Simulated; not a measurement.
Results of a calculation; reference values are marked as such.
Task: Species: Ac+. Configuration: [Rn] 7s2. Code: a radial shooting solver on a logarithmic mesh with Libxc functionals. Model: scalar-relativistic Kohn-Sham, r2SCAN, spin-polarised, spherical densities, finite nucleus; meta-GGA in the generalised Kohn-Sham scheme; Fermi nuclear charge, rms radius 5.6697 fm. Some entries of the table are withheld. Estimate them.

orbital,occ.,eigenvalue (Ry),<r> (bohr),r(max) (bohr)
1s,2,-7873.251,0.01433,0.008616
2s,2,-1456.532,0.06020,0.05078
2p,6,-1223.635,0.05562,0.04302
3s,2,-364.6627,0.1552,0.1434
3p,6,-299.1858,0.1587,0.1454
3d,10,-239.1867,0.1443,0.1188
4s,2,-91.62829,0.3376,0.3203
4p,6,-70.12937,0.3621,0.3406
4d,10,-47.33973,0.3772,0.3444
4f,14,-22.86370,0.3789,0.3027
5s,2,(1),0.7161,0.6750
5p,6,-13.66995,0.8054,0.7484
5d,10,-6.54158,0.9609,0.8559
6s,2,-3.58165,(2),1.467
6p,6,-2.03765,1.958,1.743
7s,2,-0.68152,3.984,3.602

Result: 
(1) 5s eigenvalue (Ry): -20.14665
(2) 6s <r> (bohr): 1.604

The run behind this took 0.36 s on one thread (processor not recorded).
